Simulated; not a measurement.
Results of a calculation; reference values are marked as such.
Cm3+, configuration [Xe] 4f14 5d10 5f7 6p6 6d2 (not the ground configuration).

Level of theory: scalar-relativistic Kohn-Sham, LDA (Slater exchange, VWN5 correlation), spin-polarised, spherical densities, finite nucleus; open shells are filled with parallel spins first (spin-orbit coupling, left out, can overturn this in heavy ions); Fermi nuclear charge, rms radius 5.8153 fm (a radial shooting solver on a logarithmic mesh with Libxc functionals).

Energy parts (eV):
| part | energy |
|---|---|
| total | -848415.47 |
| kinetic | 1014825.27 |
| electron-nucleus | -2160555.12 |
| Hartree | 310753.41 |
| exchange-correlation | -13439.03 |

Orbitals (lengths in bohr, moments of r in powers of bohr; <r^-3> diverges for s and p1/2; r(max) is where P^2 peaks):
1s down: occ. 1; eigenvalue (eV) -128642.2; r(max) 0.007518
1s up: occ. 1; eigenvalue (eV) -128642.2; r(max) 0.007518
2s up: occ. 1; eigenvalue (eV) -24485.89; r(max) 0.04522
2s down: occ. 1; eigenvalue (eV) -24485.79; r(max) 0.04522
2p up: occ. 3; eigenvalue (eV) -20054.20; <r^-3> 57000; r(max) 0.03910
2p down: occ. 3; eigenvalue (eV) -20054.11; <r^-3> 57000; r(max) 0.03910
3s up: occ. 1; eigenvalue (eV) -6294.215; r(max) 0.1283
3s down: occ. 1; eigenvalue (eV) -6293.318; r(max) 0.1283
3p up: occ. 3; eigenvalue (eV) -5076.072; <r^-3> 14060; r(max) 0.1321
3p down: occ. 3; eigenvalue (eV) -5075.140; <r^-3> 14060; r(max) 0.1321
3d up: occ. 5; eigenvalue (eV) -4082.962; <r^-3> 1501; r(max) 0.1082
3d down: occ. 5; eigenvalue (eV) -4082.191; <r^-3> 1502; r(max) 0.1082
4s up: occ. 1; eigenvalue (eV) -1669.431; r(max) 0.2850
4s down: occ. 1; eigenvalue (eV) -1668.742; r(max) 0.2851
4p up: occ. 3; eigenvalue (eV) -1271.925; <r^-3> 3783; r(max) 0.3067
4p down: occ. 3; eigenvalue (eV) -1271.283; <r^-3> 3782; r(max) 0.3067
4d up: occ. 5; eigenvalue (eV) -894.6388; <r^-3> 371.4; r(max) 0.3093
4d down: occ. 5; eigenvalue (eV) -893.9304; <r^-3> 371.4; r(max) 0.3093
4f up: occ. 7; eigenvalue (eV) -503.3423; <r^-3> 84.54; r(max) 0.2660
4f down: occ. 7; eigenvalue (eV) -502.3717; <r^-3> 84.57; r(max) 0.2661
5s up: occ. 1; eigenvalue (eV) -407.0355; r(max) 0.5853
5s down: occ. 1; eigenvalue (eV) -404.0596; r(max) 0.5844
5p up: occ. 3; eigenvalue (eV) -281.2072; <r^-3> 943.6; r(max) 0.6526
5p down: occ. 3; eigenvalue (eV) -277.5198; <r^-3> 952.7; r(max) 0.6512
5d up: occ. 5; eigenvalue (eV) -154.9455; <r^-3> 77.02; r(max) 0.7321
5d down: occ. 5; eigenvalue (eV) -150.6325; <r^-3> 77.93; r(max) 0.7296
6s up: occ. 0; eigenvalue (eV) -88.3001; r(max) 1.221
6s down: occ. 0; eigenvalue (eV) -83.8554; r(max) 1.223
6p up: occ. 3; eigenvalue (eV) -56.4161; <r^-3> 169.6; r(max) 1.449
6p down: occ. 3; eigenvalue (eV) -52.6559; <r^-3> 162.5; r(max) 1.459
5f up: occ. 7; eigenvalue (eV) -39.6453; <r^-3> 9.344; r(max) 0.9107
5f down: occ. 0; eigenvalue (eV) -35.0820; <r^-3> 9.272; r(max) 0.9072
6d up: occ. 2; eigenvalue (eV) -27.3601; <r^-3> 8.804; r(max) 1.940
6d down: occ. 0; eigenvalue (eV) -24.7968; <r^-3> 7.899; r(max) 1.984
7p up: occ. 0; eigenvalue (eV) -18.4730; <r^-3> 33.46; r(max) 3.360
7p down: occ. 0; eigenvalue (eV) -17.3009; <r^-3> 29.72; r(max) 3.486
7d up: occ. 0; eigenvalue (eV) -10.9966; <r^-3> 2.060; r(max) 4.767
7d down: occ. 0; eigenvalue (eV) -10.4655; <r^-3> 1.836; r(max) 5.009
6f up: occ. 0; eigenvalue (eV) -10.1922; <r^-3> 0.5338; r(max) 3.788
6f down: occ. 0; eigenvalue (eV) -9.4754; <r^-3> 0.4258; r(max) 4.135

The highest occupied level is 6d up at -27.360 eV. The configuration is held as typed, so some empty levels lie below it. The density falls to 0.001 e/bohr^3 at r = 3.78 bohr. Summed over all electrons, <r^2> = 55.27 bohr^2, which gives a Langevin (diamagnetic) susceptibility term of -43.8 x 10^-6 cm^3/mol. The spin density at the nucleus is -94.08 e/bohr^3 (1s -0.33, 2s -5.82, 3s -20.47, 4s 15.43, 5s -82.88). The electron density at the nucleus is 9.602e+06 e/bohr^3 (large components only).

Time and hardware: the calculation behind this took 0.39 s on one thread (processor not recorded).
